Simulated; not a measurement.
Kinetic energies: the exact non-interacting value of the Kohn-Sham orbitals and orbital-free approximations, as 100 (|E| - |E exact|)/|E exact|, negative where the magnitude is too small. Species: Rb34+ [He] 2s1; Po4+ [Hg]; B4+ 1s1; Ge2+ [Ar] 3d10 4s2. All-electron calculation, non-relativistic Kohn-Sham, r2SCAN, spin-polarised, spherical densities, point nucleus; meta-GGA in the generalised Kohn-Sham scheme. Program: a radial shooting solver on a logarithmic mesh with Libxc functionals. Every spin shell is full or empty, so the densities are truly spherical. Functionals are evaluated on that one density, not self-consistently.

functional         Rb34+     Po4+      B4+     Ge2+
exact (hartree)  1502.56  20673.2  12.5002  2074.77
Thomas-Fermi       -9.94    -4.53    -8.29    -6.16
von Weizsacker     -7.53   -65.15    0.00   -51.67
APBEK              +0.09    +0.06    +2.16    +0.06
Perdew 92          +0.35    -0.65    +2.85    -0.78
Thakkar            +0.31    -0.77    +2.51    -0.50
Pearson            -4.09    -0.81    -2.26    -1.19
LKT               +54.45   +15.65   +62.70   +22.85
PG1               +47.29   +12.20   +55.39   +18.09
DePristo-Kress     -0.16    -0.18    +3.01    -0.12

Cost: 4 timed runs behind this took 0.05 to 0.23 s of wall time each, on one thread (processor not recorded).
